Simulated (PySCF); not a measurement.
**From computed data to an observable: dipole moment from atomic charges**

WOF₄, SMILES [O]=[W]([F])([F])([F])[F], multiplicity 1. Atoms are numbered in the order given.

```xyz
6

W      0.0000     0.0000     0.0613
O      0.0000     0.0000     1.7747
F      0.0000     0.0000    -1.8656
F     -1.5883    -0.9170    -0.0720
F      0.0000     1.8340    -0.0720
F      1.5883    -0.9170    -0.0720
```

Coordinates come from a r2SCAN-D4/def2-SVP optimisation. The spin state was assumed, not searched. The structure here is a trigonal bipyramid with O in an axial site (C3v), whereas the known WOF₄ monomer is a square pyramid with O at the apex (C4v), so the dipole moments below are not those of the real molecule. Other structures were not compared. The def2 effective core potentials stand for the cores of W; spin–orbit coupling is left out.

Charges (e) from ωB97X/def2-TZVP (PySCF):

```csv
atom,ESP fit,Mulliken
W1,1.712,1.789
O2,-0.479,-0.415
F3,-0.436,-0.436
F4,-0.266,-0.313
F5,-0.266,-0.313
F6,-0.266,-0.313
```

The dipole moment of the full density is 0.59 D.

Problem. What dipole moment does each set of point charges give, and which comes closer to that of the density?

Solution. 
μ = Σ q r, and 1 e Å = 4.8032 D.
ESP fit: Σ q r = (0.000, 0.000, 0.126) e Å, |μ| = 0.60 D.
Mulliken: Σ q r = (0.000, 0.000, 0.254) e Å, |μ| = 1.22 D.
ESP fit comes closer in size. Point charges leave out the atoms' own dipoles (lone pairs, polarised bonds); fits to the potential absorb them, partitions of the density don't.
